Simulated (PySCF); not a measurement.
# TDDFT excited states: C6H15N

Compound: N-methylisoamylamine, C₆H₁₅N.
SMILES: `CNCCC(C)C`

Method: TDDFT PBE0/def2-SVPD, vertical, gas phase, core orbitals frozen in the response in PySCF. The structure is a single GFN2-xTB conformer in the gas phase; no vibrational or solvent corrections. Torsions of this conformer, `[CH3:1][NH:2][CH2:3][CH2:4][CH:5]([CH3:6])[CH3:7]`: C1–N2–C3–C4 -67°, N2–C3–C4–C5 -171°, C3–C4–C5–C6 -67°.

| state | E (eV) | ν̃ (cm⁻¹) | f | main configurations (H = HOMO, L = LUMO) |
| --- | --- | --- | --- | --- |
| S1 | 5.76 | 46440 | 0.0032 | H→L (73%), H→L+1 (22%) |
| S2 | 6.36 | 51330 | 0.0075 | H→L+2 (34%), H→L+1 (34%), H→L (22%) |
| S3 | 6.43 | 51860 | 0.012 | H→L+2 (55%), H→L+1 (38%) |
| S4 | 6.57 | 52960 | 0.0042 | H→L+3 (89%) |
| S5 | 7.20 | 58050 | 0.0082 | H→L+4 (82%) |
| S6 | 7.42 | 59850 | 0.012 | H→L+5 (89%) |

Triplets (Tamm–Dancoff): T1 5.58 eV, H→L (60%), H→L+1 (28%); T2 6.24 eV, H→L+2 (49%), H→L (26%), H→L+1 (8%).

The lowest singlet comes at 215 nm (556 kJ/mol) in the ultraviolet; it is very weak; its leading configuration is HOMO→LUMO (73%). The largest oscillator strength of a single state is 0.012. Löwdin shares by element: HOMO nitrogen 57%, carbon 25% or more (atoms not listed hold the other 18%); LUMO carbon 37% or more (atoms not listed hold the other 63%). Of the 6 states listed, 2 reach f = 0.01 and none stays under 0.0005. The listed states span 1.66 eV, and the widest gap between neighbours is 0.63 eV (S4 to S5). Weighted by f, the mean energy of these states is 6.77 eV. The window holds the lowest 6 singlets.

On an Arm Neoverse N1 with one thread, shared host with 64 logical CPUs at a one-minute load of 46, this took 94 s (grids of density and orbitals included) and 1.1 GiB of memory at its peak.

Without π bonds the low states may be Rydberg-like; a valence basis with one diffuse set may place them up to an eV too high.
